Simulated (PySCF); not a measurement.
**`Clc1cccc(Br)c1`, C6H4BrCl**

Geometry:
| atom | x (Å) | y (Å) | z (Å) |
| --- | --- | --- | --- |
| Cl1 | -2.643 | -2.416 | 0.083 |
| C2 | -1.415 | -1.198 | 0.033 |
| C3 | -1.776 | 0.148 | 0.067 |
| C4 | -0.775 | 1.116 | 0.027 |
| C5 | 0.569 | 0.756 | -0.045 |
| C6 | 0.902 | -0.598 | -0.077 |
| Br7 | 2.715 | -1.107 | -0.175 |
| C8 | -0.078 | -1.588 | -0.039 |
| H9 | -2.830 | 0.424 | 0.123 |
| H10 | -1.048 | 2.173 | 0.053 |
| H11 | 1.352 | 1.514 | -0.076 |
| H12 | 0.188 | -2.645 | -0.064 |

Method: PySCF 2.14.0, TDDFT CAM-B3LYP/aug-cc-pVDZ excited states, vertical, gas phase. Geometry: PBE0-D3(BJ)/def2-SVP.

The calculation is non-relativistic, which matters for the atoms heavier than Zn. Singlets 2 and 3 lie within 0.01 eV of each other, so their separate moments and overlaps can depend on how they mix.

Problem. How strongly do the lowest singlets absorb one photon, and two photons of half the energy?

Solution. δ for parallel linear polarisation; σ at the peak of a Lorentzian of half width 0.1 eV, single beam; Ω is circular over linear.
```csv
state,E (eV),f,photon λ (nm),δ (au),σ (GM),Ω,main
S1,5.13,0.005,483,4.59,0.04,1.50,"HOMO→LUMO 0.45, HOMO−1→LUMO+1 0.21"
S2,5.70,0.056,435,97.1,1.16,0.41,"HOMO→LUMO+1 0.49, HOMO→LUMO 0.23"
S3,5.71,0.000,435,5.72,0.07,1.41,"HOMO→LUMO+3 0.27, HOMO→LUMO+2 0.25"
S4,6.29,0.000,394,7.67,0.11,1.50,"HOMO−1→LUMO+2 0.28, HOMO→LUMO+2 0.20"
S5,6.39,0.514,388,39.8,0.59,1.50,"HOMO−1→LUMO 0.43, HOMO→LUMO+1 0.22"
S6,6.42,0.441,387,31.3,0.47,1.39,"HOMO−1→LUMO+1 0.49, HOMO−1→LUMO 0.23"
```

Among these, the strongest one-photon state is S5, the strongest two-photon state S2, with a dipole change of 1.2 D (relaxed, norm of the difference vector).

Timing: the PySCF run behind this (12 atoms in its input) needed 72 s on one thread of Intel Xeon Platinum 8488C. The host was shared with other jobs, which can slow a run.
